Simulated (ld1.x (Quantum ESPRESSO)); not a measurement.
## Pseudopotential generation for iodine (I): ultrasoft, PBE, scalar-relativistic.

ld1.x (Quantum ESPRESSO) 7.5 was run on this input:

```
&input
   title='I', zed=53., rel=1, dft='PBE', iswitch=3,
   config='[Kr] 4d10 5s2 5p5 5d-2',
   nld=3, rlderiv=2.40, eminld=-3.0, emaxld=5.0, deld=0.02
 /
 &inputp
   pseudotype=3, tm=.true., lloc=-1, rcloc=1.30,
   nlcc=.true., new_core_ps=.true., rcore=1.20,
   which_augfun='PSQ', rmatch_augfun_nc=.true.,
   file_pseudopw='I.UPF', file_wfcaegen='ae.wfc', file_wfcncgen='nc.wfc', file_beta='beta', file_chi='chi', file_wfcusgen='us.wfc'
 /
5
5S  1  0   2.00   0.00  1.20  1.55  0.0
5S  1  0   0.00  -0.85  1.20  1.55  0.0
5P  2  1   5.00   0.00  1.70  2.20  0.0
5P  2  1   0.00  -0.15  1.70  2.20  0.0
5D  3  2  -2.00   0.15  1.45  1.75  0.0
 &test
   configts(1)='5s2 5p5'
 /
```

Command:

```bash
ld1.x < I.in > I.out
```

The program printed (shortened: banner, matrices, multipoles, cross overlaps and the repeated all-electron block are left out):

```
[... start of the log left out ...]

      Generating local potential from pseudized AE potential:
      Matching radius rcloc =   1.3000

      Local pseudo, rcloc= 1.290 Estimated cut-off energy=    15.04 Ry

      Computing core charge for nlcc:

       r > 1.21 : true rho core
      Core charge pseudized with two Bessel functions
      Integrated core pseudo-charge :  22.83
      Wfc-us  5S rcutus= 1.537  Estimated cut-off energy=    17.81 Ry
      Wfc-us  5S rcutus= 1.537  Estimated cut-off energy=    18.28 Ry
      Wfc-us  5P rcutus= 2.181  Estimated cut-off energy=    15.99 Ry
      Wfc-us  5P rcutus= 2.181  Estimated cut-off energy=    16.65 Ry
      Wfc-us  5D rcutus= 1.741  Estimated cut-off energy=    32.66 Ry

     Q pseudized with Bessel functions
     Expected ecutrho=     188.5264 due to l1=  2   l2=  2

       Warning: n=1, l=0 expected 0 nodes, found 1
       Setting wfc to zero for this iteration
       (This warning will only be printed once per wavefunction)

       Zero norm: self consistency problem; state:  1 (l=  0, j=0.0)

     ------------------- End of pseudopotential generation -------------------

     Computing logarithmic derivative in   2.39523

 %%%%%%%%%%%%%%%%%%%%%%%%%%%%%%%%%%%%%%%%%%%%%%%%%%%%%%%%%%%%%%%%%%%%%%%%%%%%%%
     Error in routine chargeps (1):
     negative rho
 %%%%%%%%%%%%%%%%%%%%%%%%%%%%%%%%%%%%%%%%%%%%%%%%%%%%%%%%%%%%%%%%%%%%%%%%%%%%%%

     stopping ...
```

The run stopped because the pseudo-density turned negative during the self-consistent test, most likely because a state had been found with a wrong node count and its wave set to zero before.

The run took about 0.44 s on one core of a shared server CPU.
